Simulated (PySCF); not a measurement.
C3H5Cl3Si, singlet, geometry from GFN2-xTB; CASSCF(2,3)/STO-3G (PySCF).

Starting point, a job that works:

Input for PySCF:
```python
from pyscf import gto, scf, mcscf
import numpy

mol = gto.M(
    atom='''
C     2.90839148   -1.38196304   -1.04683189
C     1.66265164   -1.15475442   -1.41741205
C     0.99234282    0.18155651   -1.33766547
Si   -0.30640774    0.25100665    0.06709724
Cl   -1.16881377    2.08209375    0.10092560
Cl   -1.73373157   -1.14623921   -0.24100298
Cl    0.59222850   -0.10160387    1.84069826
H     3.53806628   -0.59539237   -0.66450695
H     3.35261711   -2.35964728   -1.11322308
H     1.04635966   -1.96010439   -1.79270604
H     1.74456579    0.95558164   -1.17767604
H     0.50316983    0.39417347   -2.29034787
''',
    basis='sto-3g',
    verbose=4,
)

mf = scf.RHF(mol)
mf.kernel()
mc = mcscf.CASSCF(mf, 3, 2)
mc.fix_spin_(ss=0.0)
mc.kernel()
occ = numpy.linalg.eigvalsh(mc.fcisolver.make_rdm1(mc.ci, mc.ncas, mc.nelecas))[::-1]
ss = mc.fcisolver.spin_square(mc.ci, mc.ncas, mc.nelecas)[0]
print('natural occupations', occ.round(4), ' <S^2>', round(ss, 4))
```

It converges to -1764.65065 Eh.

Edit:
```diff
 mf.kernel()
-mc = mcscf.CASSCF(mf, 3, 2)
+mc = mcscf.CASSCF(mf, 2, 3)
 mc.fix_spin_(ss=0.0)
```

Task: What does the program do after this edit?

Result: The numbers of orbitals and electrons are swapped; PySCF takes orbitals first. The run stops with an error: `AssertionError`.

Edit:
```diff
 mc.fix_spin_(ss=0.0)
+mc.max_cycle_macro = 1
 mc.kernel()
```

Task: What does the program do after this edit?

Result: max_cycle_macro is too small. The run doesn't converge: `1-step CASSCF not converged,   1 macro ( 21 JK   4 micro) steps`.
